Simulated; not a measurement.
Reactions of C2H7AlO (`[CH3][Al]([CH3])[OH]`).

Computed with an electronic-structure code on PBE0-D4/def2-TZVP structures; ΔE is electronic, products minus reactants. CCSD(T)/CBS is the MP2 limit (def2-TZVPP, def2-QZVPP) plus CCSD(T) − MP2 in def2-TZVPP, frozen cores. This one scheme is used for every species. DFT in def2-TZVPP. Elements past krypton have def2 core potentials. For Ge, Se, Sn outer-core shells are correlated without core-valence functions, which leaves a few kJ/mol of doubt a bond. Scalar relativity is left out up to krypton. One conformer a species, not always the lowest. Close contacts that the SMILES don't draw, and that count in the energies: Cl···Al 2.60 Å in `[CH3][Al]([OH])[CH2]Cl`.

```
                                                                                         reaction  MP2/CBS(def2) (kJ/mol)  PBE-D4 (kJ/mol)  CCSD(T)/CBS(def2) (kJ/mol)
                             `[CH3][Al]([CH3])[OH]` + `CC(C)S` → `CC(C)[S][Al]([CH3])[CH3]` + H₂O                      19               19                          22
                              `[CH3][Al]([CH3])[OH]` + silanol → `[CH3][Al]([OH])[O][SiH3]` + CH₄                    -176             -160                        -173
                 `[CH3][Al]([CH3])[OH]` + `CC[CH](C)[AlH2]` → `[CH3][Al]([OH])[AlH2]` + `CCC(C)C`                      27               13                          16
                          `[CH3][Al]([CH3])[OH]` + `CNC#CCF` → `[CH3][Al]([OH])[CH2]F` + `CC#CNC`                      32               35                          31
                                     `[CH3][Al]([CH3])[OH]` + H₂Se → `[CH3][Al]([OH])[SeH]` + CH₄                    -138             -128                        -133
                     `[CH3][Al]([CH3])[OH]` + `CC(F)OCCF` → `[CH3][Al]([CH3])[CH2]F` + `CC(F)OCO`                     202              177                         195
                    `[CH3][Al]([CH3])[OH]` + `O=C/C=C\O` → `[CH3][Al-]1([OH])[O]C=CC=[O+]1` + CH₄                    -261             -239                        -262
`[CH3][Al]([CH3])[OH]` + `[SeH][CH]1[CH2][GeH2]1` → `[CH3][Al]([OH])[SeH]` + `C[CH]1[CH2][GeH2]1`                    -127             -122                        -127
      `[CH3][Al]([CH3])[OH]` + `[CH3][SnH]([OH])[OH]` → `C[O][SnH]([CH3])[OH]` + `[CH3][AlH][OH]`                     115              105                         108
                  `[CH3][Al]([CH3])[OH]` + `C[SiH2]CCCl` → `[CH3][Al]([OH])[CH2]Cl` + `CC[SiH2]C`                      15               12                          13
```

Largest T1 diagnostic: 0.018, for `O=C/C=C\O`.

Wall times of runs on species here (3 to 20 atoms): PBE-D4/def2-TZVPP single point (28 runs), 0.25 to 39 s each on 2 to 4 threads, plus one NVIDIA H100 GPU for 6 of the runs; CCSD(T)/def2-QZVPP single point (3 runs), 1.4 to 7.5 s each on 2 threads; PBE0-D4/def2-TZVP relaxation (28 runs), 0.8 s to 3.6 min each on 2 to 4 threads, plus one NVIDIA H100 GPU for 6 of the runs; PBE0-D4/def2-TZVP vibrational analysis (15 runs), 0.8 s to 4.7 min each on 2 to 4 threads, plus one NVIDIA H100 GPU for one of the runs. They ran on various AMD EPYC, Arm Neoverse and Intel Xeon processors (where recorded). Some hosts and some GPUs were shared with other jobs. The program was a development build.
